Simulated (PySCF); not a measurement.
## Telling isomers of C$_{5}$H$_{8}$O$_{2}$Si apart by NMR

Method: structure optimised with GFN2-xTB, σ from GIAO-PBE0/pcSseg-1, in PySCF 2.14.0 with density-fitted response routines (a single conformation, no relativistic terms, isolated molecule, averaged over atoms made equivalent by symmetry, fast rotation or ring inversion).

Referencing at the same level of theory: ¹H (σref 31.72), ¹³C (σref 186.93) against TMS. Where no couplings were computed, multiplicities follow the n + 1 count of equivalent neighbours, and m marks all less simple cases (inequivalent or close neighbours, rings, F or P nearby). Shifts are as computed. Against solution values, carbons near 30 ppm lie about +3 ppm off and those near 130 ppm about +5 ppm. Of 1309 compounds with measured shifts, 239 miss one by over three times the rms of a fit or turn the order of signals round; such compounds aren't used in these exercises. OH and NH positions are gas-phase values without hydrogen bonding to other molecules.

(1) Tabulate the signals of `Cc1occc1[SiH2]O`, `C#CC(=O)O[SiH](C)C`, `CC#CCC(=O)O[SiH3]`, `CC#C[SiH2]OC(C)=O`, `C=C1CO[SiH2]C(=C)O1` and their relative energies.

(2) What is the quickest way to tell C#CC(=O)O[SiH](C)C from CC#C[SiH2]OC(C)=O?

(3) What is the quickest way to tell CC#C[SiH2]OC(C)=O from C=C1CO[SiH2]C(=C)O1?

(4) What is the quickest way to tell Cc1occc1[SiH2]O from CC#CCC(=O)O[SiH3]?

## Answers

(1) 
```json
{"SMILES": "Cc1occc1[SiH2]O", "carbon types": "2×C 2×CH 1×CH3", "δC": "165.7, 146.4, 120.1, 115.9, 16.6", "δH": "7.48 (m, 1H), 6.40 (m, 1H), 5.51 (s, 2H), 2.62 (s, 3H), 1.03 (br s, 1H)", "E rel. (kcal/mol)": "0.0"}
{"SMILES": "C#CC(=O)O[SiH](C)C", "carbon types": "2×C 1×CH 2×CH3", "δC": "157.9, 81.4, 80.5, -1.4", "δH": "4.95 (sept, 1H), 2.25 (s, 1H), 0.47 (d, 6H)", "E rel. (kcal/mol)": "20.4"}
{"SMILES": "CC#CCC(=O)O[SiH3]", "carbon types": "3×C 1×CH2 1×CH3", "δC": "174.7, 86.7, 78.4, 30.4, 4.8", "δH": "4.79 (s, 3H), 3.25 (s, 2H), 2.02 (s, 3H)", "E rel. (kcal/mol)": "32.5"}
{"SMILES": "CC#C[SiH2]OC(C)=O", "carbon types": "3×C 2×CH3", "δC": "176.3, 114.2, 82.3, 24.5, 6.0", "δH": "5.12 (s, 2H), 2.13 (s, 3H), 2.11 (s, 3H)", "E rel. (kcal/mol)": "13.8"}
{"SMILES": "C=C1CO[SiH2]C(=C)O1", "carbon types": "2×C 3×CH2", "δC": "163.2, 161.9, 112.6, 98.1, 66.5", "δH": "5.71 (br s, 1H), 5.19 (s, 2H), 4.81 (br s, 1H), 4.74 (br s, 1H), 4.49 (br s, 1H), 4.47 (s, 2H)", "E rel. (kcal/mol)": "38.5"}
```

Energies are electronic energies at PBE0/pcSseg-1 on these geometries, without zero-point or thermal terms, each for the one conformer computed, which needn't be the lowest.

(2) Count the carbon signals: 4 against 5. The first has a terminal alkyne carbon (CH) at 81.4 ppm, the second an alkyne carbon (C) at 114.2 ppm. Their most deshielded carbons lie at 157.9 and 176.3 ppm.

(3) Both give the same number of carbon signals, but DEPT or the intensities differ. The first has an alkyne carbon (C) at 82.3 ppm, the second a β carbon of an enol-ether or enamine type C=C (CH2) at 112.6 ppm. Their most deshielded carbons lie at 176.3 and 163.2 ppm. In the proton spectra the most deshielded non-exchanging signals are 5.12 (s, 2H) and 5.71 (br s, 1H).

(4) Both give the same number of carbon signals, but DEPT or the intensities differ. The first has an aromatic CH next to the ring oxygen at 146.4 ppm, the second an sp3 CH2 α to a carbonyl at 30.4 ppm. Their most deshielded carbons lie at 165.7 and 174.7 ppm. In the proton spectra the most deshielded non-exchanging signals are 7.48 (m, 1H) and 4.79 (s, 3H).

Time and hardware: 5 timed runs behind this (PBE0/pcSseg-1 NMR shielding; inputs of 16 atoms) took 39 to 75 s of wall time each (median 49 s), on one thread of various Arm Neoverse and Intel Xeon processors. The hosts were shared with other jobs, which can slow a run.
